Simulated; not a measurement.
Results of a calculation; reference values are marked as such.
Sr4+, configuration [Ar] 3d10 4s2 4p4.

Code: a radial shooting solver on a logarithmic mesh with Libxc functionals. Model: scalar-relativistic Kohn-Sham, exchange-only LDA, spin-polarised, spherical densities, point nucleus; open shells are filled with parallel spins first (spin-orbit coupling, left out, can overturn this in heavy ions).

Energy parts (eV):
| part | energy |
|---|---|
| total | -86212.569 |
| kinetic | 88452.592 |
| electron-nucleus | -206309.619 |
| Hartree | 34270.690 |
| exchange | -2626.232 |

Orbitals (lengths in bohr, moments of r in powers of bohr; r(90%) holds 90 % of the orbital's charge):
orbital,occ.,eigenvalue (eV),<1/r>,r(90%)
1s up,1,-15959.11,38.95,0.0702
1s down,1,-15958.84,38.95,0.0702
2s up,1,-2201.191,8.691,0.267
2s down,1,-2201.004,8.691,0.267
2p up,3,-1962.762,8.492,0.245
2p down,3,-1962.502,8.492,0.245
3s up,1,-378.4517,2.915,0.732
3s down,1,-378.0732,2.916,0.731
3p up,3,-301.5050,2.762,0.758
3p down,3,-301.0801,2.764,0.757
3d up,5,-173.9863,2.510,0.807
3d down,5,-173.4987,2.514,0.804
4s up,1,-83.8035,1.038,1.89
4s down,1,-81.0918,1.040,1.89
4p up,3,-64.3615,0.9215,2.12
4p down,1,-61.6683,0.9191,2.14
4d up,0,-36.7856,0.6935,2.82
4d down,0,-34.5221,0.6758,2.91
5s up,0,-30.6382,0.4663,4.05
5s down,0,-29.6276,0.4547,4.14

The highest occupied level is 4p down at -61.668 eV. Summed over all electrons, <r^2> = 18.86 bohr^2, which gives a Langevin (diamagnetic) susceptibility term of -14.9 x 10^-6 cm^3/mol. For comparison, the ionisation energy in NIST's Atomic Spectra Database is 71 eV (semi-empirical). In exact Kohn-Sham theory the highest level is minus the ionisation energy, but local and semilocal functionals leave it too shallow, through self-interaction and a potential that decays too fast; potentials with the right tail come closer. The density falls to 0.001 e/bohr^3 at r = 3.00 bohr. Spin moment in Bohr magnetons: 2.

The calculation behind this took 0.32 s of wall time on one thread (processor not recorded).
